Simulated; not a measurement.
HBe, charge +1, singlet, at a GFN2-xTB geometry (such geometries of metal compounds can be far from the true shape) (a state made from the parent by changing its charge). Base run: the program with BLYP/6-31G.

The program was given this input:
Input:
```yaml
crystal:
  periodic: [false, false, false]
  atoms:
    - {symbol: Be, position_ang: [-0.00000000, -0.00000000, -0.27954677]}
    - {symbol: H, position_ang: [0.00000000, 0.00000000, 1.11818707]}
basis:
  gaussian:
    orbitals: 6-31G
hamiltonian:
  xc: blyp
total_charge: 1
```

Variants of this job, named by their change:

```tsv
change	E (Eh)
base	-14.93416
functional = SVWN5	-14.70752
functional = r2scan	-14.92676
functional = b3lyp	-14.94689
functional = b3lyp; dispersion = d3bj	-14.94751
functional = hf	-14.84404
functional = BHLYP	-14.93692
functional = hse06	-14.90694
functional = lc_wpbe	-14.91582
functional = cam_b3lyp	-14.92055
functional = pbe0	-14.90843
functional = wB97X-V	-14.93762
functional = wB97X	-14.94411
```

Absolute energies of different levels of theory aren't comparable as measures of quality.
